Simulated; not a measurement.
Species: C$_{3}$H$_{9}$B, SMILES `CB(C)C` (charge 0, multiplicity 1).

### Question
Give a relaxed geometry from the program with PBE-D3(BJ)/def2-TZVP.

### Answer
the end point of this relaxation (outside a Z-matrix the atoms follow the SMILES, hydrogens last).
Bond lengths (Å): C1–B2 1.574, C1–H5 1.105, C1–H6 1.105, C1–H7 1.099, B2–C3 1.573, B2–C4 1.574, C3–H8 1.108, C3–H9 1.102, C3–H10 1.100, C4–H11 1.102, C4–H12 1.107, C4–H13 1.099. Bond angles (°): B2–C1–H5 109.8, B2–C1–H6 109.8, B2–C1–H7 115.6, H5–C1–H6 104.3, H5–C1–H7 108.2, H6–C1–H7 108.4, C1–B2–C3 120.4, C1–B2–C4 119.7, C3–B2–C4 119.9, B2–C3–H8 106.8, B2–C3–H9 112.9, B2–C3–H10 115.4, H8–C3–H9 104.8, H8–C3–H10 106.8, H9–C3–H10 109.4, B2–C4–H11 112.6, B2–C4–H12 107.0, B2–C4–H13 115.5, H11–C4–H12 104.7, H11–C4–H13 109.2, H12–C4–H13 107.0.
